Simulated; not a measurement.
The gradient vanishes at this geometry of PbF2 (point group D∞h).

```xyz
3

Pb     0.0000     0.0000     0.0000
F      0.0000     0.0000     2.1735
F      0.0000     0.0000    -2.1735
```
Charge 0, spin multiplicity 1.

**Question.** Is this stationary point a minimum or a saddle point for PBE/def2-TZVP with def2 ECPs, restricted? Give the evidence from the Hessian.

**Answer.** Saddle of order 2, 144i, 144i cm⁻¹. Harmonic wavenumbers (cm⁻¹): 144i, 144i, 408, 453. The lowest imaginary mode moves mainly F2, F3. Stepping along it and relaxing lowers the energy by 25.8 kcal/mol: the bonds are kept, in a shape that is bent, 97° (that point against this one: F–Pb 2.07 against 2.17 Å; sorted bond angles differing by up to 83°), and the point group is then C2v (minimum). Spin–orbit coupling is left out, which matters for heavy atoms.
